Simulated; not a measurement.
Reactions of `CC(C)NC(C)(C)C`.

Isolated molecules relaxed with PBE0-D4/def2-TZVP; ΔE leaves out vibrations. CCSD(T)/CBS is the MP2 limit (def2-TZVPP, def2-QZVPP) plus CCSD(T) − MP2 in def2-TZVPP, frozen cores. This one scheme is used for every species, atoms too. DFT in def2-TZVPP. B3LYP here is the variant with VWN-RPA as its local correlation; programs differ in this. Open shells (•) are unrestricted, without spin–orbit coupling. Spin–orbit coupling would lower the free atoms: a little for C. def2 core potentials past Kr. For As, Br, Ga, Ge, In, Se outer-core shells are correlated without core-valence functions, so the limit isn't a true one: a few kJ/mol of doubt a bond, and 10 to 20 or more in all where bonds break to atoms. Scalar relativity is left out up to krypton. One conformer a species, not always the lowest.

| reaction | B3LYP-D4 (kcal/mol) | r2SCAN-D4 (kcal/mol) |
| --- | --- | --- |
| `CC(C)NC(C)(C)C` → 7 C• + 17 H• + N• | 2352.5 | 2350.8 |
| `CC(C)NC(C)(C)C` + H₂ → `CCNC(C)(C)C` + CH₄ | -15.7 | -15.0 |
| `CC(C)NC(C)(C)C` + `N=CF` → `C/N=C\F` + `CCNC(C)(C)C` | 4.9 | 5.4 |
| `CC(C)NC(C)(C)C` + `[NH2][In]([F])[F]` → `CC(C)(C)[NH][In]([F])[F]` + `CC(C)N` | -3.5 | -3.8 |
| `CC(C)NC(C)(C)C` → `CC(C)N` + `C=C(C)C` | 12.3 | 15.4 |
| `CC(C)NC(C)(C)C` → `CC(C)(C)N` + `C=CC` | 13.9 | 16.7 |
| `CC(C)NC(C)(C)C` + `[OH][Ga]([Br])[O][SiH3]` → `CC(C)[O][Ga]([Br])[O][SiH3]` + `CC(C)(C)N` | -2.1 | -1.9 |
| `CC(C)NC(C)(C)C` + `[F][Ga]([F])[SeH]` → `C[Se][Ga]([F])[F]` + `CCNC(C)(C)C` | 2.0 | 2.8 |
| `CC(C)NC(C)(C)C` + `[OH][Ge][F]` → `CC(C)(C)[O][Ge][F]` + `CC(C)N` | -2.8 | -2.3 |
| `CC(C)NC(C)(C)C` + `N[AsH]O` → `CN[AsH]O` + `CCNC(C)(C)C` | 8.3 | 9.3 |

Task: Give the CCSD(T)/CBS values in the same order. (Estimate.)

Result: The calculation gave: 2349.0, -14.3, 6.6, -4.2, 15.5, 15.9, -0.9, 3.0, -1.3, 9.5 kcal/mol.

Largest T1 diagnostic: 0.016, for `[NH2][In]([F])[F]`.

Wall times of runs on species here (2 to 25 atoms): PBE0-D4/def2-TZVPP single point (20 runs), 0.05 to 8.5 s each on 2 to 6 threads, plus one NVIDIA H100 GPU for 5 of the runs; PBE0-D4/def2-TZVP vibrational analysis (15 runs), 0.15 s to 5.1 min each on 2 to 4 threads, plus one NVIDIA H100 GPU for 2 of the runs. They ran on various AMD EPYC and Arm Neoverse processors (where recorded). Some hosts and some GPUs were shared, and the program was a development build.
